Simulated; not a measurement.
Relaxation of H2Li2 (start arrangement: rhombus, atoms in the order Li-H-Li-H). Method: PBE0-D3(BJ)/def2-TZVP, restricted.

Input:
```yaml
crystal:
  periodic: [false, false, false]
  atoms:
    - { symbol: Li, position_ang: [0.0, 0.9004, 0.0] }
    - { symbol: H, position_ang: [1.5668, 0.0, 0.0] }
    - { symbol: Li, position_ang: [0.0, -0.9004, 0.0] }
    - { symbol: H, position_ang: [-1.5668, 0.0, 0.0] }
basis:
  gaussian: { orbitals: def2-TZVP }
hamiltonian:
  xc: pbe0
  dispersion: d3bj
magnetization:
  spin_polarized: false
relax:
  f_tol: 0.004
  max_steps: 150
  escape_saddle: false
```

Output:

```
[...]
integrals: 0.01 GiB planned
346 factors; their error is unknown
mean field: 0.07 GiB planned
mean field evaluation 1: about -438.6465 eV, gradient 1.4e1 eV
mean field evaluation 2: about -439.4663 eV, gradient 4.3e0 eV
mean field evaluation 4: about -439.5662 eV, gradient 3.4e-2 eV
mean field evaluation 8: about -439.5652 eV, gradient 3.6e-4 eV
mean field -439.56522977 eV, -16.1537242459 hartree, gradient 2.3e-5 eV, S^2 0.000000; 0 other end points of the search recorded, 0 dependent functions left out
the calculation of the forces begins
reference -439.56526424 eV, -16.1537255128 hartree; 4, 4 occupied and 36, 36 virtual orbitals, 346 factors
relax step   1: F+E_penalty+E_count = -439.60084399 eV  Δ(F+E_penalty+E_count) = +0.000e0 eV  max|allowed force component| = 2.048e0 eV/Å  Δτ_max = 0.0000 Å  (19 SCF iters, accepted)
these checks for a lower state are left out or cut short: starts, cluster_reference, orbital_swaps, neighbouring_geometries, increment
integrals: 0.01 GiB planned
346 factors; their error is unknown
mean field: 0.07 GiB planned
mean field evaluation 16: about -439.9851 eV, gradient 7.1e-5 eV
mean field -439.98509972 eV, -16.1691541820 hartree, gradient 7.1e-5 eV, S^2 0.000000; 0 other end points of the search recorded, 0 dependent functions left out
the calculation of the forces begins
reference -439.98513411 eV, -16.1691554460 hartree; 4, 4 occupied and 36, 36 virtual orbitals, 346 factors
relax step   2: F+E_penalty+E_count = -440.02108082 eV  Δ(F+E_penalty+E_count) = -4.202e-1 eV  max|allowed force component| = 1.579e0 eV/Å  Δτ_max = 0.1949 Å  (18 SCF iters, accepted)
these checks for a lower state are left out or cut short: starts, cluster_reference, orbital_swaps, neighbouring_geometries, increment
integrals: 0.01 GiB planned
346 factors; their error is unknown
mean field: 0.07 GiB planned
mean field -440.21189937 eV, -16.1774889156 hartree, gradient 2.3e-5 eV, S^2 0.000000; 0 other end points of the search recorded, 0 dependent functions left out
the calculation of the forces begins
reference -440.21193345 eV, -16.1774901678 hartree; 4, 4 occupied and 36, 36 virtual orbitals, 346 factors
relax step   3: F+E_penalty+E_count = -440.24791784 eV  Δ(F+E_penalty+E_count) = -2.268e-1 eV  max|allowed force component| = 4.512e-1 eV/Å  Δτ_max = 0.1231 Å  (19 SCF iters, accepted)
these checks for a lower state are left out or cut short: starts, cluster_reference, orbital_swaps, neighbouring_geometries, increment
integrals: 0.01 GiB planned
346 factors; their error is unknown
mean field: 0.07 GiB planned
mean field -440.23280028 eV, -16.1782570096 hartree, gradient 2.9e-5 eV, S^2 0.000000; 0 other end points of the search recorded, 0 dependent functions left out
the calculation of the forces begins
reference -440.23283441 eV, -16.1782582641 hartree; 4, 4 occupied and 36, 36 virtual orbitals, 346 factors
relax step   4: F+E_penalty+E_count = -440.26877112 eV  Δ(F+E_penalty+E_count) = -2.085e-2 eV  max|allowed force component| = 1.447e-1 eV/Å  Δτ_max = 0.0620 Å  (18 SCF iters, accepted)
these checks for a lower state are left out or cut short: starts, cluster_reference, orbital_swaps, neighbouring_geometries, increment
integrals: 0.01 GiB planned
346 factors; their error is unknown
mean field: 0.07 GiB planned
mean field evaluation 32: about -440.2378 eV, gradient 1.2e-2 eV
mean field -440.23780222 eV, -16.1784408277 hartree, gradient 2.8e-5 eV, S^2 0.000000; 0 other end points of the search recorded, 0 dependent functions left out
the calculation of the forces begins
reference -440.23783644 eV, -16.1784420851 hartree; 4, 4 occupied and 36, 36 virtual orbitals, 346 factors
relax step   5: F+E_penalty+E_count = -440.27373896 eV  Δ(F+E_penalty+E_count) = -4.968e-3 eV  max|allowed force component| = 9.186e-3 eV/Å  Δτ_max = 0.0313 Å  (19 SCF iters, accepted)
these checks for a lower state are left out or cut short: starts, cluster_reference, orbital_swaps, neighbouring_geometries, increment
integrals: 0.01 GiB planned
346 factors; their error is unknown
mean field: 0.07 GiB planned
mean field -440.23781538 eV, -16.1784413111 hartree, gradient 1.6e-5 eV, S^2 0.000000; 0 other end points of the search recorded, 0 dependent functions left out
the calculation of the forces begins
reference -440.23784959 eV, -16.1784425687 hartree; 4, 4 occupied and 36, 36 virtual orbitals, 346 factors
relax step   6: F+E_penalty+E_count = -440.27375162 eV  Δ(F+E_penalty+E_count) = -1.266e-5 eV  max|allowed force component| = 2.852e-4 eV/Å  Δτ_max = 0.0014 Å  (15 SCF iters, accepted)
integrals: 0.01 GiB planned
346 factors; their error is unknown
mean field: 0.07 GiB planned
mean field -440.23781538 eV, -16.1784413111 hartree, gradient 1.6e-5 eV, S^2 0.000000; 1 other end points of the search recorded, 0 dependent functions left out
the calculation of the forces begins
reference -440.23784959 eV, -16.1784425687 hartree; 4, 4 occupied and 36, 36 virtual orbitals, 346 factors
Total energy: -440.27378584 eV, -16.1797632013 hartree
Atom 0 at    -0.000000     1.137967     0.000000 Å, force    -0.000000    -0.000285     0.000000 eV/Å
Atom 1 at     1.317374     0.000000    -0.000000 Å, force     0.000199    -0.000000    -0.000000 eV/Å
Atom 2 at     0.000000    -1.137967     0.000000 Å, force    -0.000000     0.000285     0.000000 eV/Å
Atom 3 at    -1.317374     0.000000    -0.000000 Å, force    -0.000199     0.000000    -0.000000 eV/Å
Dipole moment:    -0.000000     0.000000    -0.000000 e Å
```

Vibrations at the relaxed geometry, end of the output:

```
integrals: 0.01 GiB planned
346 factors; their error is unknown
mean field: 0.07 GiB planned
mean field evaluation 32: about -440.2378 eV, gradient 4.8e-6 eV
mean field -440.23780549 eV, -16.1784409480 hartree, gradient 8.3e-7 eV, S^2 0.000000; 0 other end points of the search recorded, 0 dependent functions left out
the calculation of the forces begins
reference -440.23783971 eV, -16.1784422054 hartree; 4, 4 occupied and 36, 36 virtual orbitals, 346 factors
Total energy: -440.27378584 eV, -16.1797632013 hartree
Atom 0 at     0.000000     1.137967     0.000000 Å, force     0.000000    -0.000286     0.000000 eV/Å
Atom 1 at     1.317374     0.000000     0.000000 Å, force     0.000199    -0.000000    -0.000000 eV/Å
Atom 2 at     0.000000    -1.137967     0.000000 Å, force     0.000000     0.000286     0.000000 eV/Å
Atom 3 at    -1.317374     0.000000     0.000000 Å, force    -0.000199     0.000000    -0.000000 eV/Å
Dipole moment:    -0.000000     0.000000     0.000000 e Å
Vibrations: 526.91 620.56 923.72 1005.11 1077.35 1194.85 cm⁻¹, zero-point energy 0.331564 eV
```

Outcome: the network of the start is kept, and the end is planar, 4 bonds (2 H with 2 neighbours, 2 Li with 2 neighbours); minimum. Bonds are judged by distance (1.2 times the sum of covalent radii, 1.32 for bridging hydrogen, 1.5 where pieces are held stiffly; atoms across a flat four-ring of two O, N, S or halogen bridges, and doubly bridged s-block atoms, are not joined).
